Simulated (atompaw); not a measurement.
Building the PAW (atompaw) potential for Sm (PBE, scalar-relativistic).

Input for atompaw 4.2.0.5:

```
Sm 62
GGA-PBE scalarrelativistic loggrid 2001 logderivrange -4 5 226
6 6 5 4 0 0
6 0 1.5
6 1 0
5 2 0.5
4 3 6
0 0 0
c
c
c
c
c
v
c
c
c
v
v
c
c
v
v
3
3.00 2.25 2.80 2.70
y
1.25
n
n
y
1.25
n
y
0.3
n
custom rrkj gramschmidtortho sinc
4 0 troulliermartins
3.00
3.00
2.85
3.00
3.00
3.00
1.45
1.45
PWSCFOUT
UPFDX 0.0125d0 UPFXMIN -7.d0 UPFZMESH 62.d0
END
```

Command:

```bash
atompaw < Sm.input > Sm.log
```

The program printed (summary file):

```
[... start of the log left out ...]
         rc =    3.0036347465589861
        irc =         1515
   rc_shape =    2.2618137698625072
    rc_vloc =    2.8074771552126645
    rc_core =    2.7142556980511103
   Vloc: Norm-conserving Troullier-Martins with l= 4;e=   0.0000E+00
   Projector type: RRKJ pseudization + Gram-Schmidt ortho.
   Sinc^2 compensation charge shape zeroed at   2.2618E+00

 Number of basis functions     8
 No.   n  nodes  l      Energy         Cp coeff         Occ
  1    6    5    0   -0.2481023E+00  0.1000000E+01  0.1500000E+01
  2  999    6    0    0.1250000E+01  0.5856131E-01  0.0000000E+00
  3    5    3    1   -0.1664919E+01  0.1000000E+01  0.6000000E+01
  4    6    4    1   -0.8186674E-01 -0.4413623E+01  0.0000000E+00
  5    5    2    2   -0.1000579E+00  0.1000000E+01  0.5000000E+00
  6  999    3    2    0.1250000E+01 -0.3683573E+01  0.0000000E+00
  7    4    0    3   -0.1396434E+00  0.1000000E+01  0.6000000E+01
  8  999    1    3    0.3000000E+00 -0.7006953E-03  0.0000000E+00

 Eigenvalues of overlap operator (in the basis of projectors):
    1       -4.64664937E-01
    2        8.51414620E-02
    3        7.00334037E-01
    4        4.14517950E+00
    5        1.21170324E+01
    6        1.65505346E+01
    7        9.98323747E+01
    8        1.03662260E+03

The overlap operator has at least one negative eigenvalue!
It might be not positive definite...
Program is stopping.
This probably means that your projectors are too similar
or that your PAW basis is incomplete.
Advice: try to change your input parameters (f.i. : reference energies).
```

The run stopped because the overlap operator built from these waves and projectors is not positive definite.

The run took about 32 s on one core of a shared server CPU.
